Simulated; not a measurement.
Ideal-gas functions of CH$_{3}$BFNO, SMILES `NC1(F)BO1` at 800 K and 1 bar, from a frequency run at PBE0-D4/def2-TZVP.

Molar mass 74.85 g/mol, point group C1 (symmetry number 1), electronic degeneracy 1, moments of inertia 62.073, 85.999, 117.663 u Å². Harmonic wavenumbers (cm⁻¹, unscaled): 220, 325, 448, 483, 509, 668, 775, 787, 811, 956, 1100, 1226, 1365, 1501, 1651, 2761, 3539, 3644.

Use S(trans) = R[1.5 ln M + 2.5 ln T − 1.1517]; rotational temperatures θ = 24.2544 K / I; S(rot) = R[ln(√π/σ · √(T³/θAθBθC)) + 1.5]; for each mode x = 1.438777 ν̃/T, S = R[x/(eˣ − 1) − ln(1 − e⁻ˣ)] and H = RT x/(eˣ − 1); 1 cm⁻¹ = 0.0119627 kJ/mol; R = 8.31446 J/(mol·K).

**Question.** By hand: the entropy, in J/(mol·K).

**Answer.** Translation 183.2. Rotation: θ = 0.3907, 0.282, 0.2061 K, giving 116.3. Vibration, mode by mode: 16.08, 12.90, 10.33, 9.74, 9.33, 7.27, 6.20, 6.09, 5.88, 4.76, 3.88, 3.24, 2.66, 2.20, 1.77, 0.35, 0.11, 0.09, in all 102.9. Electronic 0.0. Sum 402.4 J/(mol·K).

**Question.** By hand: H − E and G − E in kJ/mol, counted from the electronic energy.

**Answer.** Zero-point energy ½ × 22769 × 0.0119627 = 136.2; thermal vibration 46.0; translation, rotation and pV give 4 RT = 26.6. H − E = 208.8 kJ/mol, and G − E = 208.8 − 800 × 402.4/1000 = -113.1 kJ/mol.

Vibration gives 26 % of the entropy. The sum counts one conformer and one mirror image; others add a mixing term.

Wall times of runs on this molecule (8 atoms): PBE0-D4/def2-TZVP relaxation, 31 s; PBE0-D4/def2-TZVP vibrational analysis, 93 s. They ran on 2 threads of AMD EPYC 7B13. The hosts were shared, so the times are rough. The program was a development build.
